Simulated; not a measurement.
One change: `C=C(F)[SeH]` becomes `C=C(Cl)[SeH]`.

PBE0-D4/def2-TZVP geometries, multiplicity 1. Each molecule was computed in one conformer, which needn't be the lowest.

Scalar relativity is left out up to krypton.

| property | `C=C(F)[SeH]` |
| --- | --- |
| LUMO energy (B3LYP/def2-TZVPP) / eV | -0.67 |
| HOMO energy (PBE0/def2-TZVPP) / eV | -6.94 |
| HOMO–LUMO gap (PBE/def2-TZVPP) / eV | 4.45 |
| ideal-gas entropy at 298 K and 1 bar (rigid rotor, harmonic PBE0-D4/def2-TZVP) / J/(mol·K) | 306 |
| HOMO–LUMO gap (PBE0/def2-TZVPP) / eV | 6.52 |
| HOMO–LUMO gap (ωB97M-V/def2-TZVPP) / eV | 10.72 |

(1) What does the change do to each property? (Best estimate.)

Answers

(1) The program gave:
```csv
property,`C=C(Cl)[SeH]`,shift
LUMO energy (B3LYP/def2-TZVPP) / eV,-0.91,-0.24
HOMO energy (PBE0/def2-TZVPP) / eV,-6.83,0.11
HOMO–LUMO gap (PBE/def2-TZVPP) / eV,4.10,-0.35
"ideal-gas entropy at 298 K and 1 bar (rigid rotor, harmonic PBE0-D4/def2-TZVP) / J/(mol·K)",317,11
HOMO–LUMO gap (PBE0/def2-TZVPP) / eV,6.14,-0.38
HOMO–LUMO gap (ωB97M-V/def2-TZVPP) / eV,10.35,-0.37
```

With PBE0 the HOMO rises by 0.11 eV and the LUMO falls by 0.28 eV, so the gap narrows by about 0.39 eV. PBE moves the HOMO by 0.07 eV and ωB97M-V by 0.13 eV.

B3LYP here is the variant with VWN-RPA as its local correlation; programs differ in this.

Spin–orbit coupling is left out; it splits and shifts lone-pair levels of the heavy atoms by tenths of an eV.

Positive LUMOs are unbound, so they and the gaps depend on the basis.

Wall times of runs on species here (7 atoms): PBE0-D4/def2-TZVPP single point (2 runs), 1.6 to 4.2 s each; B97M-V/def2-TZVPP single point (2 runs), 4.2 to 13 s each; wB97M-V/def2-TZVPP single point (2 runs), 6 to 16 s each; PBE0-D4/def2-TZVP relaxation (2 runs), 17 to 38 s each; PBE0-D4/def2-TZVP vibrational analysis (2 runs), 60 s to 2.5 min each. They ran on 2 to 4 threads of Arm Neoverse V1 (where recorded). Some hosts were shared, so the times are rough. The program was a development build.
